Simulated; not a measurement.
Species: B4+. Configuration: 1s1.

Method: Dirac Kohn-Sham, BLYP, spin-unpolarised, spherical densities, point nucleus; computed with a radial shooting solver on a logarithmic mesh with Libxc functionals.

Energy parts (hartree):
part                     energy
total                 -12.24858
kinetic                12.24184
electron-nucleus      -24.74284
Hartree                 1.53965
exchange-correlation   -1.28722

Orbitals (lengths in bohr, moments of r in powers of bohr; r(90%) holds 90 % of the orbital's charge):
| orbital | occ. | eigenvalue (hartree) | r(90%) | <r^2> |
|---|---|---|---|---|
| 1s1/2 | 1 | -11.05292 | 0.544 | 0.1250 |

The highest occupied level is 1s1/2 at -300.77 eV. For comparison, the ionisation energy in NIST's Atomic Spectra Database is 340.23 eV (theoretical). In exact Kohn-Sham theory the highest level is minus the ionisation energy, but local and semilocal functionals leave it too shallow, through self-interaction and a potential that decays too fast; potentials with the right tail come closer. The density falls to 0.001 e/bohr^3 at r = 1.08 bohr.

Beside tabulated values, note that spin-unpolarised runs miss the spin-polarisation part of the exchange energy of open shells.

The run behind this took 0.02 s of wall time on one thread (processor not recorded).
